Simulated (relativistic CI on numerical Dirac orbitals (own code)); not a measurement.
Radial Dirac CI calculation of Al⁹⁺.

Command:

```sh
python run_levels.py task.json out
```

Input:

```
atom Al  Z=13  charge=9  electrons=4
nucleus A=27  rms_radius_fm=3.0610
hamiltonian dirac-coulomb  breit=on  qed=on  c_scale=1
orbitals kli  potential=per-configuration
slater_scale 1
correlation none
mixing on
grid step=0.0125 r_max=10.3
scf mixing=0.9 start=green max_iterations=150 tolerance=2e-08 node_fill=0.05
configurations
  [He] 2s2
  [He] 2s 2p
  [He] 2p2
  [He] 2p 3s
  [He] 2p 3p
end
```

Output:

```
SCF 1: [He] 2s2
 iter      energy (Ha)   residual   last orbital (Ha)
    1      -191.487840   1.06e+00    -17.32422
    2      -192.073746   5.07e-02    -14.65896
    3      -192.075739   9.12e-04    -14.49217
    4      -192.075731   2.18e-05    -14.48990
    5      -192.075731   5.04e-07    -14.48984
    6      -192.075731   3.92e-09    -14.48985
SCF 2: [He] 2s 2p
 iter      energy (Ha)   residual   last orbital (Ha)
    1      -190.595861   1.09e+00    -17.10738
    2      -191.321567   4.66e-02    -13.94634
    3      -191.323350   2.72e-03    -13.75088
    4      -191.323354   3.40e-05    -13.73830
    5      -191.323354   1.37e-06    -13.73827
    6      -191.323354   6.37e-09    -13.73827
SCF 3: [He] 2p2
 iter      energy (Ha)   residual   last orbital (Ha)
    1      -189.320820   1.16e+00    -17.10738
    2      -190.238701   3.90e-02    -13.66534
    3      -190.240294   1.09e-03    -13.49440
    4      -190.240305   2.44e-05    -13.49094
    5      -190.240305   1.43e-06    -13.49087
    6      -190.240305   1.03e-08    -13.49087
SCF 4: [He] 2p 3s
 iter      energy (Ha)   residual   last orbital (Ha)
    1      -182.391410   1.06e+00     -6.75789
    2      -182.838697   4.38e-02     -6.12834
    3      -182.838979   1.37e-03     -6.08277
    4      -182.839087   2.31e-05     -6.08073
    5      -182.839087   1.57e-06     -6.08071
    6      -182.839087   2.91e-08     -6.08071
    7      -182.839087   3.21e-10     -6.08071
SCF 5: [He] 2p 3p
 iter      energy (Ha)   residual   last orbital (Ha)
    1      -182.093714   1.07e+00     -6.61824
    2      -182.569928   4.37e-02     -5.86903
    3      -182.569937   1.28e-03     -5.81458
    4      -182.570035   2.31e-05     -5.81190
    5      -182.570035   2.62e-06     -5.81188
    6      -182.570035   1.30e-08     -5.81188
orbital energies (Ha): 1s -70.2248  2s -14.4898
configuration averages (Ha): Dirac-Coulomb, Breit, QED
  2s2                           -192.075731    0.031665    0.028446
  2s 2p                         -191.323354    0.031719    0.027070
  2p2                           -190.240305    0.032040    0.025684
  2p 3s                         -182.839087    0.030152    0.026088
  2p 3p                         -182.570035    0.030215    0.025727
levels: no., configuration, term, J, E (cm-1), weight
   1 2s2                    1S   0                0.0  0.94
   2 2s 2p                  3P*  0           156268.2  1.00
   3 2s 2p                  3P*  1           157906.0  1.00
   4 2s 2p                  3P*  2           161502.6  1.00
   5 2s 2p                  1P*  1           313697.5  1.00
   6 2p2                    3P   0           407367.9  1.00
   7 2p2                    3P   1           409287.2  1.00
   8 2p2                    3P   2           412455.2  1.00
   9 2p2                    1D   2           460690.3  1.00
  10 2p2                    1S   0           568533.8  0.94
  11 2p 3s                  3P*  0          2052423.7  1.00
  12 2p 3s                  3P*  1          2053881.3  0.98
  13 2p 3s                  3P*  2          2058101.5  1.00
  14 2p 3s                  1P*  1          2071564.0  0.98
lowest total energy -192.168266 Ha
end: converged
```

Against the reference input this run has: SCF mixing 0.9. The reference run ends at -192.168266 Ha with Breit and QED terms. The change (SCF mixing 0.9) leaves the energy and the levels as they were.
